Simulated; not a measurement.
Program: an electronic-structure code.

input.yaml

```yaml
crystal:
  periodic: [false, false, false]
  atoms:
    - { symbol: Hf, position_ang: [0.486563, 0.499982, 1.2932] }
    - { symbol: Cl, position_ang: [1.938624, 2.275007, 2.291577] }
    - { symbol: Cl, position_ang: [1.508228, 0.864013, -0.658674] }
    - { symbol: F, position_ang: [-1.487928, 0.363061, 1.486157] }
    - { symbol: Cl, position_ang: [1.220683, -1.185921, 2.589192] }
basis:
  gaussian: { orbitals: def2-SVP }
hamiltonian:
  xc: pbe0
md:
  timestep: -0.5
  n_steps: 25
  ensemble: nve
  temperature: 300.0
  initial_velocities: maxwell_boltzmann
  seed: 255260
```

Command:

```bash
$ dft run input.yaml --threads 2 --pin off --max-ram 3072MiB --backend cpu --events-out ev --progress --plain --runs-dir out
```

Problem. What does the program answer?

Solution. The program refused the input.

```
Error: invalid value for `md.timestep`: must be finite and > 0; got -0.5 fs
```

Run time: the PBE0/def2-SVP dynamics run behind this (5 atoms in its input) lasted 0.02 s of wall time on 2 threads of Arm Neoverse V2. The host was shared, so the time is rough. The program was a development build.
